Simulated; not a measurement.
Problem. Valence configurations of Db II (all share [Rn]). All-electron calculation, scalar-relativistic Kohn-Sham, PBE, spin-polarised, spherical densities, finite nucleus; open shells are filled with parallel spins first (spin-orbit coupling, left out, can overturn this in heavy ions); Fermi nuclear charge, rms radius 5.96 fm (estimated from 0.836 A^(1/3) + 0.57 fm). Program: a radial shooting solver on a logarithmic mesh with Libxc functionals. Order these by energy: 5f14 6d1.5 7s2 7p0.5; 5f14 6d2 7s2; 5f14 6d1 7s2 7p1; 5f14 6d2.5 7s1.5; 5f14 6d3 7s1; 5f13 6d3 7s2; 5f14 6d2 7p2; 5f14 6d4; 5f13 6d2 7s2 7p1; 5f12 6d2 7s2 7p2.

Solution. From the lowest, in eV above it: 5f14 6d2 7s2 0.000; 5f14 6d2.5 7s1.5 0.686; 5f14 6d3 7s1 1.145; 5f14 6d1.5 7s2 7p0.5 2.264; 5f14 6d4 4.243; 5f14 6d1 7s2 7p1 4.777; 5f14 6d2 7p2 12.862; 5f13 6d3 7s2 22.834; 5f13 6d2 7s2 7p1 28.931; 5f12 6d2 7s2 7p2 65.297. NIST lists [Rn] 5f14 6d2 7s2 as the ground configuration; this level of theory agrees among the configurations tried. The energies are those of spherical high-spin densities, not of single terms.

Run times: 10 timed runs behind this took 0.41 to 0.56 s of wall time each (median 0.49 s), on one thread (processor not recorded).
